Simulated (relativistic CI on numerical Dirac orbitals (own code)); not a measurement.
Am⁵⁺: q coefficients

Method of calculation: Dirac-Coulomb-Breit CI, orbitals from a KLI potential per configuration, valence Slater integrals scaled by 0.85, P86 correlation energy added to each configuration, derivatives by finite differences, QED left out (own radial code, finite nucleus).

Configuration list (outside the closed core [Rn]): 5f4, 5f3.6d, 5f3.7s, 5f3.7p, 5f2.7s2. Levels of other configurations are missing.

With x = (α/α₀)² − 1 an excitation energy changes as ω = ω₀ + qx; K = 2q/ω₀ is the relative enhancement. Terms are leading LS components, so labels can repeat.

Lowest level 5f4 5I_4.

```csv
Level,ω₀ (cm⁻¹),q (cm⁻¹)
5f4 5I_5,5693.6,5694
5f4 5I_6,10488.3,8789
5f4 5F_2,12714.8,-2516
5f4 5I_7,14235.8,9374
5f4 5F_1,15094.0,3789
5f4 3G_4,15921.4,1183
5f4 5I_8,17250.1,8697
5f4 5F_3,17833.3,4396
5f4 5G_2,19120.8,3074
5f4 5S_2,19796.8,5770
5f4 5G_3,20095.7,3231
5f4 3K_6,21081.7,7727
5f4 3L_7,22659.5,8414
5f4 3G_5,22731.6,6579
5f4 5F_4,23705.8,9524
5f4 3M_8,24597.0,9021
5f4 5G_4,27418.3,9298
5f4 5F_2,27872.8,9323
5f4 3G_3,28165.3,9652
5f4 5F_5,28646.0,12090
5f4 3P_1,30013.8,9551
5f4 3P_0,30379.6,13.32
5f4 3F_2,30712.9,7961
```

At this charge configurations can still be misplaced by up to about 7 % of their energy. Levels and lines within the n = 5 or 6 shells can be off by up to 10 % or somewhat more, and those that change n by about 2 %, since core polarisation is missing.

Q: Which transition from the lowest level has the largest |K|?

A: 5f4 5I_5 at 5693.6 cm⁻¹, K = 2.
